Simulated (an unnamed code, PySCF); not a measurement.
Molecule: sum formula NH4Cl, charge 0, multiplicity 1. SMILES: Cl.N
Geometry from a B3LYP-D3(BJ)/def2-TZVP (unnamed code) optimisation:
```
N
H 1 1.0138
H 1 1.0138 2 108.24
H 1 1.0138 2 108.24 3 -117.11
H 1 1.7322 2 110.67 4 -121.45
Cl 5 1.3422 2 155.59 1 180.00
```
Charge 0, spin multiplicity 1.

Property: atomisation energy (electronic, to ground-state atoms), in kcal/mol. Valence correlation only, unless marked. UHF or UKS for open shells. Spin-orbit coupling is left out. No relativistic terms. The coupled-cluster limit lacks core correlation, which all-electron functionals hold. Basis-set limits of correlation are two-point, X^-3; Hartree-Fock from the larger set.

```
level                                        program  atomisation energy (kcal/mol)  minus last row
------------------------------------  --------------  -----------------------------  --------------
HF/cc-pV(Q+d)Z                               unnamed                          281.6          -132.0
PBE/def2-TZVPD                               unnamed                          417.9             4.3
revPBE/def2-TZVPD                            unnamed                          405.6            -8.0
BP86-D3(BJ)/def2-TZVPD                 PySCF + dftd3                          430.1            16.5
PBE0-D3(BJ)/def2-TZVPD               unnamed + dftd3                          409.6            -4.0
PBE0/def2-TZVP                               unnamed                          407.3            -6.3
B2GP-PLYP/def2-TZVPD                         unnamed                          403.8            -9.8
RPA@PBE/cc-pV(T+d)Z                          unnamed                          388.7           -24.9
MP2/CBS(def2-TZVPP,def2-QZVPP)               unnamed                          414.7             1.1
SCS-MP2/STO-3G                               unnamed                          351.3           -62.3
SCS-MP2/aug-cc-pV(D+d)Z                      unnamed                          387.7           -25.9
CCSD/cc-pV(D+d)Z                             unnamed                          372.9           -40.7
CCSD/def2-TZVPP                              unnamed                          396.1           -17.5
CCSD(T)/cc-pV(Q+d)Z                          unnamed                          408.6            -5.0
CCSD(T)/CBS(cc-pV(T+d)Z,cc-pV(Q+d)Z)         unnamed                          413.6             0.0
```
